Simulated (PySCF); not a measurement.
Method: structure optimised with GFN2-xTB, NMR shieldings at PBE0/pcSseg-1/GIAO, in PySCF (non-relativistic Hamiltonian, one conformer, no solvent model, averaged over atoms made equivalent by symmetry, fast rotation or ring inversion).

δ = σ(ref) − σ, references computed at the same level: TMS for $^{1}$H, $^{13}$C. Shifts are as computed. Against solution values, carbons near 30 ppm lie about +3 ppm off and those near 130 ppm about +5 ppm; carbons on Cl a further +6 ppm. Of 1211 compounds with measured shifts, 218 miss one by over three times the rms of a fit or turn the order of signals round; such compounds aren't used in these exercises. Carbons bonded to Cl come out too deshielded.

Problem. Order these molecules by the shift of their most deshielded carbon-bound hydrogen, lowest δ first.
A. COC(=O)c1cc(Cl)ccp1
B. CCn1cc(C)nn1
C. CCn1cnnc1C
D. O=C1O[C@@H](C(F)(F)F)C=C1F

Solution. D (6.75 ppm, hydrogen on a β carbon of a C=C–C=O unit), B (7.21 ppm, hydrogen on an aromatic CH next to a ring nitrogen), C (7.75 ppm, hydrogen on an aromatic CH between two ring heteroatoms), A (9.21 ppm, hydrogen on an aromatic CH).

Problem. Order these molecules by the shift of their most deshielded carbon, lowest δ first.
A. O=C1O[C@@H](C(F)(F)F)C=C1F
B. COC(=O)c1cc(Cl)ccp1
C. CCn1cc(C)nn1

Solution. C (149.1 ppm, substituted aromatic carbon next to a ring nitrogen), A (166.1 ppm, ester carbonyl carbon), B (172.5 ppm, ester carbonyl carbon).

Problem. How many $^{13}$C and $^{1}$H signals does each give (equivalence by symmetry and fast rotation, but not about amide C–N or C=N bonds)? `CCn1cc(C)nn1`, `CCn1cnnc1C`, `O=C1O[C@@H](C(F)(F)F)C=C1F`, `COC(=O)c1cc(Cl)ccp1`

Solution. CCn1cc(C)nn1: 5 C, 4 H; CCn1cnnc1C: 5 C, 4 H; O=C1O[C@@H](C(F)(F)F)C=C1F: 5 C, 2 H; COC(=O)c1cc(Cl)ccp1: 7 C, 4 H.

Cost: 4 timed runs behind this (PBE0/pcSseg-1 NMR shielding; inputs of 13 to 17 atoms) took 24 s to 2.1 min of wall time each, on one thread of Arm Neoverse V1 or Arm Neoverse V2 (where recorded). Some hosts were shared with other jobs.
